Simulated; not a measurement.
Results of a calculation; reference values are marked as such.
Species: Ac. Configuration: [Rn] 5f3 (not the ground configuration). Level of theory: scalar-relativistic Kohn-Sham, r2SCAN, spin-unpolarised, spherical densities, finite nucleus; meta-GGA in the generalised Kohn-Sham scheme; Fermi nuclear charge, rms radius 5.6697 fm (a radial shooting solver on a logarithmic mesh with Libxc functionals).

Unscreened Slater integrals over Kohn-Sham orbitals (hartree).

F0(5f,5f): 0.18529
F2(5f,5f): 0.066189
F4(5f,5f): 0.039381
F6(5f,5f): 0.027874
F0(5f,6p): 0.27335
F2(5f,6p): 0.10855
G2(5f,6p): 0.085833
G4(5f,6p): 0.059036
F0(5f,6s): 0.29615
G3(5f,6s): 0.077891
F0(5f,5d): 0.33771
F2(5f,5d): 0.10790
F4(5f,5d): 0.063100
G1(5f,5d): 0.11220
G3(5f,5d): 0.067930
G5(5f,5d): 0.047946
F0(6p,6p): 0.44738
F2(6p,6p): 0.24435
F0(6p,6s): 0.48902
G1(6p,6s): 0.30630
F0(6p,5d): 0.54787
F2(6p,5d): 0.17902
G1(6p,5d): 0.055812
G3(6p,5d): 0.051956
F0(6s,6s): 0.55095
F0(6s,5d): 0.65107
G2(6s,5d): 0.11515
F0(5d,5d): 0.93269
F2(5d,5d): 0.49394
F4(5d,5d): 0.33512

Derived for the open shells (J is the average intra-shell exchange parameter used in DFT+U). 5f: F4/F2 = 0.595, F6/F2 = 0.421, J = (286 F2 + 195 F4 + 250 F6)/6435 = 0.005218 hartree.

Run time: the run behind this needed 0.42 s on one thread (processor not recorded).
